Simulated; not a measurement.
Kinetic energies: the exact non-interacting value of the Kohn-Sham orbitals and orbital-free approximations, in hartree. Species: Og [Rn] 5f14 6d10 7s2 7p6; No [Rn] 5f14 7s2. Method: non-relativistic Kohn-Sham, LDA (Slater exchange, Perdew-Wang correlation), spin-polarised, spherical densities, point nucleus; computed with a radial shooting solver on a logarithmic mesh with Libxc functionals. Every spin shell is full or empty, so the densities are truly spherical. Functionals are evaluated on that one density, not self-consistently.

| functional | Og | No |
|---|---|---|
| exact | 46306.8 | 32775.1 |
| Thomas-Fermi | 44418 | 31380 |
| von Weizsacker | 14373 | 10681 |
| TF + vW | 58791 | 42061 |
| TF + vW/9 | 46015 | 32567 |
| TF + vW/5 | 47293 | 33516 |
| LC94 | 46319 | 32787 |
| APBEK | 46323 | 32792 |
| revAPBEK | 46375 | 32832 |
| Perdew 92 | 46018 | 32569 |
| Thakkar | 45893 | 32500 |
| Pearson | 45962 | 32525 |
| LKT | 52669 | 37533 |
| PG1 | 51246 | 36475 |
| DePristo-Kress | 46206 | 32710 |
| Ernzerhof | 46094 | 32627 |

Of two timed runs behind this, the shorter needed 0.38 s of wall time and the longer 0.39 s, on one thread (processor not recorded).
